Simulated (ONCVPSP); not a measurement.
**Pd: ONCV pseudisation with PBEsol, scalar-relativistic reference atom.**

Pd (Z = 46), optimised norm-conserving Vanderbilt (ONCV), made with ONCVPSP 4.0.1 (PBEsol, scalar-relativistic). Core [Kr], reference 4d10. Waves: s scattering state at 0.02 Ha: rc 1.45 bohr, ncon 4, nbas 7, qcut 5 1/bohr, 2 projectors, debl 0.6 Ha; p scattering state at 0.22 Ha: rc 1.45 bohr, ncon 4, nbas 8, qcut 5.8 1/bohr, 2 projectors, debl 2.3 Ha; 4d: rc 1.45 bohr, ncon 3, nbas 7, qcut 7.5 1/bohr, 2 projectors, debl 0.8 Ha. Local part: polynomial inside 1.05 bohr (lpopt 1, dvloc0 4 Ha). Core correction: Teter function, fcfact 3.25, rcfact 1.25.

(1) Does the generator finish with these settings?

## Answers

(1) No. ONCVPSP 4.0.1 stopped with "optimize: ERROR ps0norm > uunorm, code will stop": the continuity conditions at rc already need more norm inside rc than the all-electron wave has, so norm conservation cannot be met. It happened in the s channel.

Cost: the ONCVPSP run behind this lasted 0.29 s of wall time on one thread (processor not recorded).
